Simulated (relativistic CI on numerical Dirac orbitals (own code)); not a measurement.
Energy levels of Sb IX

Calculated at this level of theory: Dirac-Coulomb-Breit CI, separate exchange-only KLI orbitals for each configuration, a model potential for QED, unscaled Slater integrals (own radial code, finite nucleus).

Configuration list (outside the closed core [Ar] 3d10): 4s2 4p6 4d7, 4s2 4p5 4d8, 4s2 4p6 4d6 4f, 4s2 4p6 4d6 5s, 4s2 4p6 4d6 5p, 4s 4p6 4d8, 4s2 4p6 4d5 5s 5p, 4s2 4p6 4d6 5d, 4s2 4p5 4d7 4f, 4s2 4p6 4d5 4f 5s, 4s2 4p6 4d6 6s, 4s2 4p6 4d6 6p, 4s2 4p6 4d6 5f, 4s 4p6 4d7 4f, 4s2 4p6 4d6 6d, 4s2 4p5 4d7 5s, 4s2 4p6 4d6 7s, 4s2 4p6 4d6 7p, 4s2 4p6 4d6 6f, 4s2 4p6 4d6 7f, 4s2 4p5 4d7 6s, 4p6 4d8 4f, 4s2 4p6 4d5 5s2, 4s2 4p6 4d4 4f 5s2, 4s2 4p6 4d4 5s2 5p, 4s2 4p6 4d4 5s2 5d, 4p6 4d9, 4p5 4d10, 4s 4p6 4d6 5s2, 4s 4p6 4d5 4f 5s2, 4s 4p6 4d5 5s2 5p, 4s 4p6 4d5 5s2 5d. Double excitations out of closed p, d and f shells are left out; levels of such configurations are missing from the list, as are those of other unlisted configurations, and high levels can miss mixing partners. These lack a partner that the ground configuration has and come out too high: 4s2 4p5 4d7 4f, 4s2 4p5 4d7 5s, 4s2 4p5 4d7 6s.

The lowest level is 4s2 4p6 4d7 4F_9/2, with 92 % of that term; Hund's rules for 4s2 4p6 4d7 give 4F with J = 9/2, in agreement.

```tsv
No.	Configuration	Term	J	E (eV)	%	Next component (%)	Landé g
1	4s2 4p6 4d7	4F	9/2	0.0000	92	6 2G	1.318
2	4s2 4p6 4d7	4F	7/2	1.0244	97	2 2G	1.232
3	4s2 4p6 4d7	4F	5/2	1.5479	92	5 2D	1.039
4	4s2 4p6 4d7	4F	3/2	1.8390	86	10 2D	0.469
5	4s2 4p6 4d7	4P	3/2	2.9867	51	41 2P	1.485
6	4s2 4p6 4d7	2G	9/2	3.3131	71	22 2H	1.080
7	4s2 4p6 4d7	4P	5/2	3.3499	93	4 2D	1.575
8	4s2 4p6 4d7	4P	1/2	3.8517	74	25 2P	2.168
9	4s2 4p6 4d7	2G	7/2	4.2825	94	3 2F	0.901
10	4s2 4p6 4d7	2H	11/2	4.3657	99	1 4s2 4p5 4d7 4f 2H	1.090
11	4s2 4p6 4d7	4P	3/2	4.8129	42	29 2P	1.332
12	4s2 4p6 4d7	2D	5/2	5.2979	89	5 4F	1.207
13	4s2 4p6 4d7	2H	9/2	5.4816	77	21 2G	0.954
14	4s2 4p6 4d7	2P	1/2	5.4922	74	25 4P	1.167
15	4s2 4p6 4d7	2D	3/2	6.8091	64	26 2P	0.975
16	4s2 4p6 4d7	2F	5/2	7.0673	94	4 2D	0.871
17	4s2 4p6 4d7	2F	7/2	7.6257	95	3 2G	1.135
18	4s2 4p6 4d7	2D	3/2	11.5545	98	1 4s2 4p5 4d7 4f 2D	0.801
19	4s2 4p6 4d7	2D	5/2	11.9781	95	3 2F	1.192
20	4s2 4p6 4d6 5s	6D	9/2	49.5760	95	5 4F	1.544
21	4s2 4p6 4d6 5s	6D	7/2	50.1814	95	2 4F	1.575
22	4s2 4p6 4d6 5s	6D	5/2	50.4990	93	4 4P	1.645
23	4s2 4p6 4d6 5s	6D	3/2	50.7372	93	5 4P	1.849
24	4s2 4p6 4d6 5s	6D	1/2	50.8822	94	6 4P	3.284
25	4s2 4p6 4d6 5s	4D	7/2	51.9341	90	6 2F	1.406
26	4s2 4p6 4d6 5s	4D	5/2	52.5651	88	7 4P	1.371
27	4s2 4p6 4d6 5s	4D	3/2	52.8627	86	9 2P	1.198
28	4s2 4p6 4d6 5s	4D	1/2	53.1019	91	8 2P	0.069
29	4s2 4p6 4d6 5s	4H	9/2	53.7940	32	27 4G	1.146
30	4s2 4p6 4d6 5s	4H	7/2	53.9528	48	19 4G	0.868
```

Energies count from the lowest computed level.

The mean weight of the leading LS term, summed over parents, in these 30 levels is 83 %, and that of the leading jj configuration (from the same eigenvectors) 61 %, so LS coupling describes them better.

At this charge configurations can still be misplaced by up to about 7 % of their energy. Terms inside the open d or f shell come out 10 to 20 % too wide with unscaled integrals. Levels and lines within the n = 5 or 6 shells can be off by up to 10 % or somewhat more, and those that change n by about 2 %, since core polarisation is missing.

Landé's interval rule says that E(J) − E(J−1) = AJ with one A. For the ground term the intervals give A = -939.1, -1206.4, -1836.1 cm⁻¹ for J = 5/2, 7/2, 9/2; the multiplet is inverted.

LS names give the leading component of a level, which can be under half, so a name can repeat, a term be missing and a line seem to break the LS rules.

The calculation behind this needed 11 s of wall time on one thread of Arm Neoverse V1. The host was shared with other jobs, which can slow a run.
